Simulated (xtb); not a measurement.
xtb input (GFN2-xTB):

```bash
xtb mol.xyz --gfn 2 --ohess tight --chrg -1 --uhf 0
```
mol.xyz:
```
6

S     -0.15569767     0.51814845     2.08840194
Si    -0.05596920     0.01854693     0.21214831
S      1.76671175    -1.05887980    -0.41580271
Cl    -0.06960617     1.69685556    -1.19090392
Cl    -1.51677650    -1.16954074    -0.67667724
H      2.46177538    -0.61062262     0.63017703
```

Output:

```
           -------------------------------------------------
          |                Calculation Setup                |
           -------------------------------------------------

           -------------------------------------------------
          |                 G F N 2 - x T B                 |
           -------------------------------------------------

        Reference                      10.1021/acs.jctc.8b01176
      * Hamiltonian:
        H0-scaling (s, p, d)           1.850000    2.230000    2.230000
        zeta-weighting                 0.500000
      * Dispersion:
        s8                             2.700000
        a1                             0.520000
        a2                             5.000000
        s9                             5.000000
      * Repulsion:
        kExp                           1.500000    1.000000
        rExp                           1.000000
      * Coulomb:
        alpha                          2.000000
        third order                    shell-resolved
        anisotropic                    true
        a3                             3.000000
        a5                             4.000000
        cn-shift                       1.200000
        cn-exp                         4.000000
        max-rad                        5.000000

          ...................................................
          :                      SETUP                      :
          :.................................................:
          :  # basis functions                  51          :
          :  # atomic orbitals                  46          :
          :  # shells                           16          :
          :  # electrons                        32          :
          :  max. iterations                   250          :
          :  Hamiltonian                  GFN2-xTB          :
          :  restarted?                      false          :
          :  GBSA solvation                  false          :
          :  PC potential                    false          :
          :  electronic temp.          300.0000000     K    :
          :  accuracy                    1.0000000          :
          :  -> integral cutoff          0.2500000E+02      :
          :  -> integral neglect         0.1000000E-07      :
          :  -> SCF convergence          0.1000000E-05 Eh   :
          :  -> wf. convergence          0.1000000E-03 e    :
          :  Broyden damping             0.4000000          :
          :  net charge                         -1          :
          :  unpaired electrons                  0          :
          ...................................................

 iter      E             dE          RMSdq      gap      omega  full diag
   1    -18.0349387 -0.180349E+02  0.880E+00    5.40       0.0  T
   2    -18.1122036 -0.772649E-01  0.879E+00    4.11       1.0  T
   3    -18.2772119 -0.165008E+00  0.481E+00    4.60       1.0  T
   4    -18.1654360  0.111776E+00  0.549E+00    3.86       1.0  T
   5    -18.2825668 -0.117131E+00  0.133E+00    4.55       1.0  T
   6    -18.2777831  0.478370E-02  0.103E+00    4.64       1.0  T
[...]

 * 5 selected distances

     #   Z          #   Z                                           value/Å
     1  16 S        2  14 Si                                      2.0158703
     2  14 Si       3  16 S                                       2.2143324 (max)
     2  14 Si       4  17 Cl                                      2.0862271
     2  14 Si       5  17 Cl                                      2.0775636
     3  16 S        6   1 H                                       1.3211565 (min)

 * 3 distinct bonds (by element types)

   Z      Z             #   av. dist./Å        max./Å        min./Å
   1 H   16 S           1     1.3211565     1.3211565     1.3211565
  14 Si  16 S           2     2.1151013     2.2143324     2.0158703
  14 Si  17 Cl          2     2.0818953     2.0862271     2.0775636

           -------------------------------------------------
          |               Frequency Printout                |
           -------------------------------------------------
 projected vibrational frequencies (cm⁻¹)
eigval :       -0.00    -0.00    -0.00    -0.00     0.00     0.00
Molecule has no symmetry elements
It seems to be the C1 point group
eigval :       68.12   112.78   125.03   168.43   173.86   179.00
eigval :      342.68   398.35   430.54   701.96   766.09  2499.24
 reduced masses (amu)
   1: 32.24   2: 33.31   3: 32.81   4: 33.21   5: 32.19   6: 34.22   7:  8.72   8: 31.91
   9: 28.58  10: 32.84  11: 32.57  12: 32.12  13: 33.19  14: 30.45  15: 29.80  16: 10.55
  17: 21.73  18:  1.95
 IR intensities (km·mol⁻¹)
   1:  1.44   2:  4.29   3:  5.40   4:  1.27   5:  5.71   6:  1.43   7: 16.75   8:  3.24
   9:  7.23  10: 25.04  11: 15.61  12: 25.45  13: 12.27  14:134.71  15:146.42  16: 17.17
  17:102.93  18: 97.85
 Raman intensities (Ä⁴*amu⁻¹)
   1:  0.00   2:  0.00   3:  0.00   4:  0.00   5:  0.00   6:  0.00   7:  0.00   8:  0.00
   9:  0.00  10:  0.00  11:  0.00  12:  0.00  13:  0.00  14:  0.00  15:  0.00  16:  0.00
  17:  0.00  18:  0.00
 output can be read by thermo (or use thermo option).
 writing <g98.out> molden fake output.
 recommended (thermochemical) frequency scaling factor: 1.0
           -------------------------------------------------
          |             Thermodynamic Functions             |
           -------------------------------------------------

c1  symmetry found (for desy threshold:  0.10E+00) used in thermo

          ...................................................
          :                      SETUP                      :
          :.................................................:
          :  # frequencies                          12      :
          :  # imaginary freq.                       0      :
          :  linear?                             false      :
          :  only rotor calc.                    false      :
          :  symmetry                               c1      :
          :  rotational number                       1      :
          :  scaling factor                  1.0000000      :
          :  rotor cutoff                   50.0000000 cm⁻¹ :
          :  imag. cutoff                  -20.0000000 cm⁻¹ :
          :.................................................:

    mode    ω/cm⁻¹     T·S(HO)/kcal·mol⁻¹    T·S(FR)/kcal·mol⁻¹   T·S(vib)
   ------------------------------------------------------------------------
       1     68.12    -1.25427 ( 77.51%)    -0.96474 ( 22.49%)    -1.18915
       2    112.78    -0.96018 ( 96.28%)    -0.81546 (  3.72%)    -0.95479
       3    125.03    -0.90074 ( 97.51%)    -0.78493 (  2.49%)    -0.89785
       4    168.43    -0.73134 ( 99.23%)    -0.69669 (  0.77%)    -0.73108
       5    173.86    -0.71359 ( 99.32%)    -0.68730 (  0.68%)    -0.71341
       6    179.00    -0.69732 ( 99.39%)    -0.67866 (  0.61%)    -0.69721
   ------------------------------------------------------------------------

   temp. (K)  partition function   enthalpy   heat capacity  entropy
                                   cal/mol     cal/K/mol   cal/K/mol   J/K/mol
 298.15  VIB   181.                 3242.302     17.167     20.952
         ROT  0.605E+06              888.752      2.981     29.438
         INT  0.109E+09             4131.055     20.148     50.390
         TR   0.203E+28             1481.254      4.968     41.176
         TOT                        5612.3087    25.1163    91.5664   383.1140

       T/K    H(0)-H(T)+PV         H(T)/Eh          T*S/Eh         G(T)/Eh
   ------------------------------------------------------------------------
    298.15    0.894378E-02    0.225355E-01    0.435062E-01   -0.209707E-01
   ------------------------------------------------------------------------

         :::::::::::::::::::::::::::::::::::::::::::::::::::::
         ::                  THERMODYNAMIC                  ::
         :::::::::::::::::::::::::::::::::::::::::::::::::::::
         :: total free energy         -18.254083345670 Eh   ::
         ::.................................................::
         :: total energy              -18.233112688672 Eh   ::
         :: zero point energy           0.013591733316 Eh   ::
         :: G(RRHO) w/o ZPVE           -0.034562390314 Eh   ::
         :: G(RRHO) contrib.           -0.020970656998 Eh   ::
Note: The following floating-point exceptions are signalling: IEEE_UNDERFLOW_FLAG IEEE_DENORMAL
normal termination of xtb
         :::::::::::::::::::::::::::::::::::::::::::::::::::::

optimized geometry written to: xtbopt.xyz

           -------------------------------------------------
          | TOTAL ENERGY              -18.233112688672 Eh   |
          | TOTAL ENTHALPY            -18.210577172086 Eh   |
          | TOTAL FREE ENERGY         -18.254083345670 Eh   |
          | GRADIENT NORM               0.000586513321 Eh/α |
          | HOMO-LUMO GAP               4.254816131999 eV   |
           -------------------------------------------------

------------------------------------------------------------------------
------------------------------------------------------------------------
 total:
 SCF:
 ANC optimizer:
 analytical hessian:
```
